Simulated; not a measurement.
Input for the program:
Input:
```yaml
crystal:
  periodic: [false, false, false]
  atoms:
    - {symbol: F, position_ang: [-0.00000000, -0.00000000, -0.10443316]}
    - {symbol: H, position_ang: [0.00000000, 0.00000000, 0.93989843]}
basis:
  gaussian:
    orbitals: STO-3G
total_charge: 1
magnetization: {spin_polarized: true, initial_magnetization: 1}
correlation: {method: ccsd}
```

**Question.** What does this run give for the coupled-cluster correlation energy (without the perturbative part), MP2 correlation energy, total energy?

**Answer.** 
| Item | Value |
|---|---|
| coupled-cluster correlation energy (without the perturbative part) | -0.0187 Eh |
| MP2 correlation energy | -0.0125 Eh |
| total energy | -98.210457 Ha |
